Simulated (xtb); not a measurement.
xtb input (GFN1-xTB):

```bash
xtb mol.xyz --gfn 1 --sp --chrg 1 --uhf 1
```
mol.xyz:
```
3

Zr    -0.00160146     0.33476045     0.07585723
O      1.02124892    -0.58141894    -1.00690186
O     -1.01324159    -1.09238329     0.62761572
```

Output:

```
           -------------------------------------------------
          |                Calculation Setup                |
           -------------------------------------------------

           -------------------------------------------------
          |                 G F N 1 - x T B                 |
           -------------------------------------------------

        Reference                      10.1021/acs.jctc.7b00118
      * Hamiltonian:
        H0-scaling (s, p, d)           1.850000    2.250000    2.000000
        zeta-weighting                 0.000000
      * Dispersion:
        s8                             2.400000
        a1                             0.630000
        a2                             5.000000
        s9                             0.000000
      * Repulsion:
        kExp                           1.500000
        rExp                           1.000000
      * Coulomb:
        alpha                          2.000000
        third order                    atomic
        anisotropic                    false
      * Halogen bond correction:
        rad-scale                      1.300000
        damping                        0.440000

          ...................................................
          :                      SETUP                      :
          :.................................................:
          :  # basis functions                  18          :
          :  # atomic orbitals                  17          :
          :  # shells                            7          :
          :  # electrons                        15          :
          :  # halogen bonds                     0          :
          :  max. iterations                   250          :
          :  Hamiltonian                  GFN1-xTB          :
          :  restarted?                      false          :
          :  GBSA solvation                  false          :
          :  PC potential                    false          :
          :  electronic temp.          300.0000000     K    :
          :  accuracy                    1.0000000          :
          :  -> integral cutoff          0.2500000E+02      :
          :  -> integral neglect         0.1000000E-07      :
          :  -> SCF convergence          0.1000000E-05 Eh   :
          :  -> wf. convergence          0.2000000E-04 e    :
          :  Broyden damping             0.4000000          :
          :  net charge                          1          :
          :  unpaired electrons                  1          :
          ...................................................

 iter      E             dE          RMSdq      gap      omega  full diag
   1    -10.1762801 -0.101763E+02  0.837E+00    2.80       0.0  T
   2    -10.0334365  0.142844E+00  0.837E+00    4.31       1.0  T
   3    -10.1193946 -0.859581E-01  0.582E+00    3.20       1.0  T
   4     -9.8953600  0.224035E+00  0.787E+00    1.91       1.0  T
   5    -10.2254937 -0.330134E+00  0.127E+00    3.49       1.0  T
   6    -10.2342658 -0.877207E-02  0.215E-01    3.46       1.0  T
   7    -10.2339700  0.295817E-03  0.304E-01    3.47       1.0  T
   8    -10.2344205 -0.450529E-03  0.926E-02    3.45       1.0  T
   9    -10.2344687 -0.481479E-04  0.930E-03    3.45       6.2  T
  10    -10.2344690 -0.322264E-06  0.555E-03    3.45      10.4  T
  11    -10.2344692 -0.171355E-06  0.656E-05    3.45     879.6  T
  12    -10.2344692  0.774882E-10  0.133E-04    3.45     435.7  T

   *** convergence criteria satisfied after 12 iterations ***

         #    Occupation            Energy/Eh            Energy/eV
      -------------------------------------------------------------
         1        2.0000           -0.9903192             -26.9480
         2        2.0000           -0.9650962             -26.2616
         3        2.0000           -0.7535250             -20.5045
         4        2.0000           -0.7518389             -20.4586
         5        2.0000           -0.7447449             -20.2655
         6        1.9999           -0.7318674             -19.9151
         7        1.9693           -0.7262921             -19.7634
         8        1.0308           -0.7197353             -19.5850 (HOMO)
         9                         -0.5928563             -16.1324 (LUMO)
        10                         -0.5918326             -16.1046
        11                         -0.5739815             -15.6188
        12                         -0.5667841             -15.4230
        13                         -0.5104542             -13.8902
       ...                                ...                  ...
        17                          0.2242178               6.1013
      -------------------------------------------------------------
                  HL-Gap            0.1268791 Eh            3.4526 eV
             Fermi-level           -0.6896541 Eh          -18.7664 eV

 SCC (total)                   0 d,  0 h,  0 min,  0.005 sec
 SCC setup                      ...        0 min,  0.000 sec (  2.522%)
 Dispersion                     ...        0 min,  0.000 sec (  2.221%)
 classical contributions        ...        0 min,  0.000 sec (  0.538%)
 integral evaluation            ...        0 min,  0.001 sec ( 23.895%)
 iterations                     ...        0 min,  0.002 sec ( 41.265%)
 molecular gradient             ...        0 min,  0.001 sec ( 24.773%)
 printout                       ...        0 min,  0.000 sec (  4.364%)

         :::::::::::::::::::::::::::::::::::::::::::::::::::::
         ::                     SUMMARY                     ::
         :::::::::::::::::::::::::::::::::::::::::::::::::::::
         :: total energy             -10.175797589618 Eh    ::
         :: gradient norm              0.056208033683 Eh/a0 ::
         :: HOMO-LUMO gap              3.452555017480 eV    ::
         ::.................................................::
         :: SCC energy               -10.234469168062 Eh    ::
         :: -> electrostatic           0.247641859444 Eh    ::
         :: repulsion energy           0.059187373527 Eh    ::
         :: dispersion energy         -0.000515795083 Eh    ::
         :: halogen bond corr.         0.000000000000 Eh    ::
         :: add. restraining           0.000000000000 Eh    ::
         :: total charge               1.000000000073 e     ::
         :::::::::::::::::::::::::::::::::::::::::::::::::::::

           -------------------------------------------------
          |                Property Printout                |
           -------------------------------------------------

    * Orbital Energies and Occupations

         #    Occupation            Energy/Eh            Energy/eV
      -------------------------------------------------------------
         1        2.0000           -0.9903192             -26.9480
         2        2.0000           -0.9650962             -26.2616
         3        2.0000           -0.7535250             -20.5045
         4        2.0000           -0.7518389             -20.4586
         5        2.0000           -0.7447449             -20.2655
         6        1.9999           -0.7318674             -19.9151
         7        1.9693           -0.7262921             -19.7634
         8        1.0308           -0.7197353             -19.5850 (HOMO)
         9                         -0.5928563             -16.1324 (LUMO)
        10                         -0.5918326             -16.1046
        11                         -0.5739815             -15.6188
        12                         -0.5667841             -15.4230
        13                         -0.5104542             -13.8902
        14                         -0.4098637             -11.1530
        15                         -0.3809662             -10.3666
Note: The following floating-point exceptions are signalling: IEEE_DENORMAL
normal termination of xtb
        16                         -0.0596341              -1.6227
        17                          0.2242178               6.1013
      -------------------------------------------------------------
                  HL-Gap            0.1268791 Eh            3.4526 eV
             Fermi-level           -0.6896541 Eh          -18.7664 eV

  Mulliken/CM5 charges         n(s)   n(p)   n(d)
     1Zr    1.77308  2.31322   0.360  0.833  1.034
     2O    -0.39634 -0.69489   1.669  4.727  0.000
     3O    -0.37674 -0.61833   1.681  4.696  0.000

Wiberg/Mayer (AO) data.
largest (>0.10) Wiberg bond orders for each atom

 ---------------------------------------------------------------------------
     #   Z sym  total        # sym  WBO       # sym  WBO       # sym  WBO
 ---------------------------------------------------------------------------
     1  40 Zr   3.671 --     2 O    1.921     3 O    1.750
     2   8 O    2.275 --     1 Zr   1.921     3 O    0.354
     3   8 O    2.104 --     1 Zr   1.750     2 O    0.354
 ---------------------------------------------------------------------------

Topologies differ in total number of bonds
Writing topology from bond orders to xtbtopo.mol

 dipole moment from electron density (au)
     X       Y       Z
  -0.1245   4.1386   1.0278  total (Debye):   10.843

           -------------------------------------------------
          | TOTAL ENERGY              -10.175797589618 Eh   |
          | GRADIENT NORM               0.056208033683 Eh/α |
          | HOMO-LUMO GAP               3.452555017480 eV   |
           -------------------------------------------------

------------------------------------------------------------------------
------------------------------------------------------------------------
 total:
 SCF:
```
